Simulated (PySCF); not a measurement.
Chain-length series, n-germane amino/cyano (end groups after the name). Gas-phase values, no solvent. One relaxed conformer stands for each flexible species; it need not be the lowest. Strings in code marks are SMILES.

These are PBE0-D4/def2-TZVP // PBE0-D3(BJ)/def2-SVP run with PySCF 2.14.0 values and carry that method's errors. Excitations are Tamm–Dancoff values on a coarser integration grid. The basis has no diffuse functions, so Rydberg states are missing or too high.

```
n                                     species  T1 excitation (TDA) (eV)
-  ------------------------------------------  ------------------------
2                    `N#[C][GeH2][GeH2][NH2]`                      5.37
3              `N#[C][GeH2][GeH2][GeH2][NH2]`                      5.21
4      `[GeH2]([GeH2][GeH2][C]#N)[GeH2][NH2]`                      5.06
5  `N#[C][GeH2][GeH2][GeH2][GeH2][GeH2][NH2]`                      4.86
```

Fit the T1 excitation (TDA) to a + b/n by least squares and give the limit of the infinite chain.

a = 4.62 eV and b = 1.57 eV, with a largest residual of 0.07 eV. The limit a is a rough one, since such series level off at large n.
